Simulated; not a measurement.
```yaml
crystal:
  periodic: [false, false, false]
  atoms:
    - {symbol: Ru, position_ang: [-0.115037, 0.000300, -0.115832]}
    - {symbol: C, position_ang: [-0.088841, -0.012919, 1.940087]}
    - {symbol: N, position_ang: [-0.107822, -0.020630, 3.115309]}
    - {symbol: C, position_ang: [-0.009847, 0.013330, -2.073787]}
    - {symbol: O, position_ang: [0.078549, 0.021092, -3.219436]}
    - {symbol: C, position_ang: [1.940671, 0.008942, -0.075149]}
    - {symbol: N, position_ang: [3.116012, 0.014102, -0.085875]}
    - {symbol: C, position_ang: [-2.073710, -0.008920, -0.024511]}
    - {symbol: O, position_ang: [-3.219972, -0.014480, 0.055736]}
    - {symbol: C, position_ang: [0.037917, 1.949483, 0.059341]}
    - {symbol: O, position_ang: [0.180242, 3.074224, 0.214857]}
    - {symbol: C, position_ang: [0.054872, -1.949579, 0.034144]}
    - {symbol: O, position_ang: [0.206976, -3.074954, 0.175136]}
basis:
  gaussian: {orbitals: def2-TZVP, fitting: {mean_field: def2-universal-jkfit}}
magnetization: {spin_polarized: true, initial_magnetization: 0}
hamiltonian: {xc: {name: HF}}
correlation: {method: mp2, frozen_orbitals: {Ru: 0}}
scf: {lower_state_search: full}
output: {forces: true}
```

```sh
$ dft run in.yaml --threads 2 --pin off --events-out ev --progress --plain --max-ram 22528MiB --backend cuda --devices 0, --max-vram 18GiB
```

It prints (some lines left out):

```
Functional definition: HF
Error: "frozen_orbitals" has no count for C
```

In this input frozen orbitals are typed for one element alone, and the program wants a count for each (the count typed has to fit that element's core, too). The program refused the input.

The run behind this (13 atoms in its input) lasted 1.4 s of wall time on one NVIDIA H100 GPU, with 2 threads of AMD EPYC 7R13. The host and GPU were shared, so the time is rough. The program was a development build.
